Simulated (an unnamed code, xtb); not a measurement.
One start, two levels: C2H8Al2 (intended: SMILES [CH3][AlH][CH2][AlH2]), torsions set: C1-Al2-C3-Al4 = 120 deg, H5-C1-Al2-C3 = 0 deg, Al2-C3-Al4-H11 = -60 deg.

```xyz
12

C     -1.7399     0.9885     1.2393
Al    -0.0824     0.9586     0.1374
C      1.0956    -0.6445     0.1700
Al     1.2283    -1.3935    -1.6694
H     -1.8326     0.0328     1.7946
H     -2.6198     1.1195     0.5764
H     -1.6892     1.8322     1.9577
H      0.3056     2.2194    -0.7615
H      0.6678    -1.4069     0.8527
H      2.1056    -0.3532     0.5244
H     -0.0874    -1.8892    -2.4257
H      2.6485    -1.4635    -2.3959
```
Charge 0, spin multiplicity 1.

With GFN2-xTB as run in xtb the first stationary point (minimum) lies 0.289 eV below the start; it rearranges (formed Al2–Al4); point group C1.

What does PBE0/def2-TZVP, restricted (unnamed code) give from the same start?

A different structure: the first stationary point (minimum) lies 0.124 eV below the start; the intended bonds are there; point group C1.
Bond lengths (Å): C1–Al2 1.954, C1–H5 1.092, C1–H6 1.096, C1–H7 1.096, Al2–C3 1.944, Al2–H8 1.593, C3–Al4 1.934, C3–H9 1.098, C3–H10 1.097, Al4–H11 1.591, Al4–H12 1.590; angles (°): Al2–C1–H5 113.5, Al2–C1–H6 110.7, Al2–C1–H7 110.7, H5–C1–H6 107.9, H5–C1–H7 107.8, H6–C1–H7 106.0, C1–Al2–C3 122.0, C1–Al2–H8 119.4, C3–Al2–H8 118.5, Al2–C3–Al4 118.5, Al2–C3–H9 107.0, Al2–C3–H10 106.6, Al4–C3–H9 107.3, Al4–C3–H10 107.3 (the first ones only).  Bonds are judged by distance (1.2 times the sum of covalent radii, 1.32 for bridging hydrogen, 1.5 where pieces are held stiffly; atoms across a flat four-ring of two O, N, S or halogen bridges, and doubly bridged s-block atoms, are not joined).
